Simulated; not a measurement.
Results of a calculation; reference values are marked as such.
Species: Am IV. Configuration: [Rn] 5f5 6f1 (not the ground configuration). Code: a radial shooting solver on a logarithmic mesh with Libxc functionals. Model: Dirac Kohn-Sham, PBE, spin-unpolarised, spherical densities, point nucleus; open shells fill j = l - 1/2 first.

Unscreened Slater integrals over Kohn-Sham orbitals (eV). Large and small components are both included. Empty in this configuration: 5f7/2.

\begin{tabular}{lr}
integral & value \\ \hline
F0(6f5/2,6f5/2) & 5.4374 \\
F2(6f5/2,6f5/2) & 2.9769 \\
F4(6f5/2,6f5/2) & 2.0045 \\
F0(6f5/2,5f5/2) & 6.9900 \\
F2(6f5/2,5f5/2) & 1.1132 \\
F4(6f5/2,5f5/2) & 0.44095 \\
G0(6f5/2,5f5/2) & 0.29635 \\
G2(6f5/2,5f5/2) & 0.33249 \\
G4(6f5/2,5f5/2) & 0.25875 \\
F0(6f5/2,6p3/2) & 6.7989 \\
F2(6f5/2,6p3/2) & 1.6414 \\
G2(6f5/2,6p3/2) & 0.37311 \\
G4(6f5/2,6p3/2) & 0.28870 \\
F0(6f5/2,6p1/2) & 6.8653 \\
G2(6f5/2,6p1/2) & 0.19697 \\
F0(6f5/2,5f7/2) & 6.9797 \\
F2(6f5/2,5f7/2) & 1.1390 \\
F4(6f5/2,5f7/2) & 0.45266 \\
G2(6f5/2,5f7/2) & 0.33410 \\
G4(6f5/2,5f7/2) & 0.26132 \\
G6(6f5/2,5f7/2) & 0.20483 \\
F0(5f5/2,5f5/2) & 20.904 \\
F2(5f5/2,5f5/2) & 10.455 \\
F4(5f5/2,5f5/2) & 6.8372 \\
F0(5f5/2,6p3/2) & 16.368 \\
F2(5f5/2,6p3/2) & 7.1824 \\
G2(5f5/2,6p3/2) & 4.4841 \\
G4(5f5/2,6p3/2) & 3.3719 \\
F0(5f5/2,6p1/2) & 17.955 \\
G2(5f5/2,6p1/2) & 6.1408 \\
F0(5f5/2,5f7/2) & 20.673 \\
F2(5f5/2,5f7/2) & 10.333 \\
F4(5f5/2,5f7/2) & 6.7533 \\
G2(5f5/2,5f7/2) & 10.320 \\
G4(5f5/2,5f7/2) & 6.7463 \\
G6(5f5/2,5f7/2) & 4.9538 \\
F0(6p3/2,6p3/2) & 14.416 \\
F2(6p3/2,6p3/2) & 7.9365 \\
F0(6p3/2,6p1/2) & 15.279 \\
G2(6p3/2,6p1/2) & 7.8702 \\
F0(6p3/2,5f7/2) & 16.272 \\
F2(6p3/2,5f7/2) & 7.2401 \\
G2(6p3/2,5f7/2) & 4.6508 \\
G4(6p3/2,5f7/2) & 3.4768 \\
F0(6p1/2,6p1/2) & 16.410 \\
F0(6p1/2,5f7/2) & 17.825 \\
G4(6p1/2,5f7/2) & 4.5756 \\
F0(5f7/2,5f7/2) & 20.450 \\
F2(5f7/2,5f7/2) & 10.220 \\
F4(5f7/2,5f7/2) & 6.6780 \\
F6(5f7/2,5f7/2) & 4.9023 \\
\end{tabular}

The run behind this took 0.3 s (wall time) on one thread (processor not recorded).
